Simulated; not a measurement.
Reaction (ligand exchange at a Ga–S bond): `[SiH3]C[S][GaH2]` + `PS` → `S[PH][GaH2]` + `[SiH3]CS`

Computed with an electronic-structure code on PBE0-D4/def2-TZVP structures; ΔE is electronic, products minus reactants. CCSD(T)/CBS is the MP2 limit (def2-TZVPP, def2-QZVPP) plus CCSD(T) − MP2 in def2-TZVPP, frozen cores. This one scheme is used for every species. For Ga outer-core shells are correlated without core-valence functions, which leaves a few kJ/mol of doubt a bond. Scalar relativity is left out up to krypton. Each species was taken in one conformer, which may not be the lowest. Close contacts that the SMILES don't draw, and that count in the energies: Ga···S 2.53 Å in `S[PH][GaH2]`.

| species | CCSD/def2-SVP energy (Eh) |
| --- | --- |
| `[SiH3]C[S][GaH2]` | -2651.81673 |
| `PS` | -740.07577 |
| `S[PH][GaH2]` | -2663.87160 |
| `[SiH3]CS` | -728.00462 |

Q: Work out ΔE.

A: ΔE = (-2663.87160) + (-728.00462) − (-2651.81673) − (-740.07577) = 0.01628 Eh = +42.7 kJ/mol. CCSD(T)/CBS gives +38.4 kJ/mol.

Largest T1 diagnostic among the species: 0.014.

Leaving LDA and LC-ωPBE aside and taking each functional with its dispersion term where it has one, the values, not all of them listed here, spread over 17.4 kJ/mol, from PBE-D4 to BHLYP-D4. LDA lies −8.2 kJ/mol from PBE without D4. From PBE to PBE0 (25 % exact exchange), in def2-TZVPP and without D4, ΔE moves by +3.1 kJ/mol.

Wall times of runs on species here (5 to 11 atoms): CCSD(T)/def2-SVP single point (4 runs), 0.35 to 10 s each; CCSD(T)/def2-QZVPP single point, 47 s. They ran on 2 threads of various AMD EPYC and Arm Neoverse processors. The hosts were shared, so the times are rough. The program was a development build.
